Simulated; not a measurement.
`C[Si](O)(Cl)Cl` + H₂O → `C[Si](O)(O)Cl` + HCl at 600 K and 1 bar (formal hydrolysis of the Si–Cl bond).

Computed with an electronic-structure code on PBE0-D4/def2-TZVP structures; ΔE is electronic, products minus reactants. CCSD(T)/CBS adds triple-zeta CCSD(T) − MP2 to the extrapolated MP2 energy (def2 sets, frozen cores). This one scheme is used for every species. Each species was taken in one conformer, which may not be the lowest.

```tsv
species	CCSD(T)/CBS energy (Eh)	H − E (kJ/mol)	S (J/(mol·K))
`C[Si](O)(Cl)Cl`	-1324.45331	206.0	446.9
H₂O	-76.37941	76.8	212.8
`C[Si](O)(O)Cl`	-940.45361	242.5	452.3
HCl	-460.38127	35.4	207.2
```

H − E and S are ideal-gas, rigid-rotor, harmonic terms from PBE0-D4/def2-TZVP, for one conformer and one mirror image of each species. 1 Eh = 2625.50 kJ/mol, R = 8.31446 J/(mol·K).

Problem. By hand: ΔE, ΔH, ΔS and ΔG.

Solution. ΔE = (-940.45361) + (-460.38127) − (-1324.45331) − (-76.37941) = -0.00216 Eh = -5.7 kJ/mol. Δ(H − E) = 242.5 + 35.4 − 206.0 − 76.8 = -4.9, so ΔH = -10.6 kJ/mol. ΔS = 452.3 + 207.2 − 446.9 − 212.8 = -0.2 J/(mol·K). ΔG = -10.6 − 600 × (-0.2)/1000 = -10.5 kJ/mol.

Problem. By hand: the equilibrium constant, and the temperature at which ΔG would vanish if ΔH and ΔS stayed fixed.

Solution. log₁₀ K = −ΔG/(RT ln 10) = 0.9. ΔG = 0 at ΔH/ΔS = 53000 K, far beyond where these terms or the molecules hold.

The number of gas molecules stays the same, so ΔS is small and ΔH decides. A doubt of 5 kJ/mol in ΔE shifts log₁₀ K by 0.4 here. Other conformers and mirror images would add mixing entropy, several J/(mol·K) or more a flexible species. These are equilibria of isolated gas molecules and say nothing of rates. Largest T1 diagnostic: 0.010 (customary marks: 0.02 for closed shells, 0.045 for open ones).

Wall-clock times of runs on species here (2 to 10 atoms): PBE0-D4/def2-TZVP relaxation (4 runs), 0.65 to 28 s each; PBE0-D4/def2-TZVP vibrational analysis (4 runs), 0.8 s to 2.1 min each. They ran on 2 to 4 threads of AMD EPYC 9R45 or Arm Neoverse V1 (where recorded). Some hosts were shared, and the program was a development build.
